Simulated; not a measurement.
Values are calculated unless marked as measured or tabulated.
Lu II, 70 electrons, occupied as [Xe] 4f14 6s2 (the NIST ground configuration).

Code: a radial shooting solver on a logarithmic mesh with Libxc functionals. Model: Dirac Kohn-Sham, PBE, spin-unpolarised, spherical densities, finite nucleus; Fermi nuclear charge, rms radius 5.37 fm.

Energy parts (eV):
total: -396714.96
kinetic: 442073.61
electron-nucleus: -985834.29
Hartree: 155259.59
exchange-correlation: -8213.86

Orbitals (lengths in bohr, moments of r in powers of bohr):
| orbital | occ. | eigenvalue (eV) | <r^4> | small-component weight |
|---|---|---|---|---|
| 1s1/2 | 2 | -63152.37 | 7.076e-07 | 7.11e-02 |
| 2s1/2 | 2 | -10751.17 | 0.0001076 | 1.60e-02 |
| 2p1/2 | 2 | -10263.56 | 0.00006533 | 1.61e-02 |
| 2p3/2 | 4 | -9146.085 | 0.00009203 | 1.46e-02 |
| 3s1/2 | 2 | -2443.138 | 0.004025 | 5.22e-03 |
| 3p1/2 | 2 | -2227.075 | 0.003580 | 5.16e-03 |
| 3p3/2 | 4 | -1988.720 | 0.004618 | 4.75e-03 |
| 3d3/2 | 4 | -1621.436 | 0.003187 | 4.63e-03 |
| 3d5/2 | 6 | -1569.395 | 0.003446 | 4.52e-03 |
| 4s1/2 | 2 | -493.3823 | 0.09709 | 1.69e-03 |
| 4p1/2 | 2 | -405.3421 | 0.1077 | 1.61e-03 |
| 4p3/2 | 4 | -351.1270 | 0.1397 | 1.45e-03 |
| 4d3/2 | 4 | -206.2769 | 0.1889 | 1.26e-03 |
| 4d5/2 | 6 | -196.3808 | 0.2056 | 1.22e-03 |
| 4f5/2 | 6 | -19.2848 | 1.334 | 7.77e-04 |
| 4f7/2 | 8 | -17.7604 | 1.508 | 7.56e-04 |
| 5s1/2 | 2 | -69.7994 | 3.543 | 3.47e-04 |
| 5p1/2 | 2 | -45.3900 | 5.944 | 2.75e-04 |
| 5p3/2 | 4 | -38.4260 | 8.281 | 2.36e-04 |
| 6s1/2 | 2 | -11.0444 | 216.8 | 4.56e-05 |

The highest occupied level is 6s1/2 at -11.044 eV. The density falls to 0.001 e/bohr^3 at r = 4.63 bohr. Summed over all electrons, <r^2> = 56.50 bohr^2, which gives a Langevin (diamagnetic) susceptibility term of -44.7 x 10^-6 cm^3/mol. For comparison, the ionisation energy in NIST's Atomic Spectra Database is 14.13 eV (semi-empirical). In exact Kohn-Sham theory the highest level is minus the ionisation energy, but local and semilocal functionals leave it too shallow, through self-interaction and a potential that decays too fast; potentials with the right tail come closer. The electron density at the nucleus is 1.111e+06 e/bohr^3.

Cost: the calculation behind this took 0.22 s of wall time on one thread (processor not recorded).
